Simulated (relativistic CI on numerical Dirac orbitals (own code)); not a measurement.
## Radial parameters of Cn⁸⁴⁺

Method of calculation: Dirac-Coulomb-Breit CI, separate exchange-only KLI orbitals for each configuration, QED by a radiative potential, unscaled Slater integrals (own radial code, finite nucleus).

Slater integrals F^k, G^k are unscaled and averaged over j, outside the closed core [Ne] 3s2; ζ comes from projecting the Hamiltonian with its Breit term on Σ l·s of the shell.

- 3p⁶3d⁹4s: ζ(3d) = 1.5294e+06, G^2(3d,4s) = 124720 cm⁻¹; <r>(3d) = 0.1041, <r^2>(3d) = 0.01258, <r>(4s) = 0.2071, <r^2>(4s) = 0.04864 (bohr units).
- 3p⁶3d⁹4p: ζ(3d) = 1.53e+06, F^2(3d,4p) = 345660, G^1(3d,4p) = 111930, G^3(3d,4p) = 113940, ζ(4p) = 5.3501e+06 cm⁻¹; <r>(3d) = 0.1041, <r^2>(3d) = 0.01258, <r>(4p) = 0.221, <r^2>(4p) = 0.05594 (bohr units).
- 3p⁶3d⁹4d: ζ(3d) = 1.5298e+06, F^2(3d,4d) = 360670, F^4(3d,4d) = 186980, G^0(3d,4d) = 111030, G^2(3d,4d) = 145230, G^4(3d,4d) = 115830, ζ(4d) = 577760 cm⁻¹; <r>(3d) = 0.1041, <r^2>(3d) = 0.01258, <r>(4d) = 0.2212, <r^2>(4d) = 0.05625 (bohr units).

Averages of the first 10 configurations, taken without configuration mixing, which lowers the lowest level and can move excited configurations by several eV; other configurations of the list can lie among them:

```
Configuration  Parity  States  Average energy above the lowest level (eV)
      3p⁶3d¹⁰    even       1                                         0.9
     3p⁶3d⁹4s    even      20                                      4136.5
     3p⁶3d⁹4p     odd      60                                      5003.7
     3p⁶3d⁹4d    even     100                                      5721.7
    3p⁵3d¹⁰4s     odd      12                                      6019.3
     3p⁶3d⁹4f     odd     140                                      6105.0
    3p⁶3d⁸4s²    even      45                                      8329.2
   3p⁶3d⁸4s4p     odd     540                                      9186.6
    3p⁵3d¹⁰4p    even      36                                      6886.9
   3p⁶3d⁸4s4d    even     900                                      9910.5
```

Timing: the calculation behind this took 1.4 s of wall time on one thread (processor not recorded).
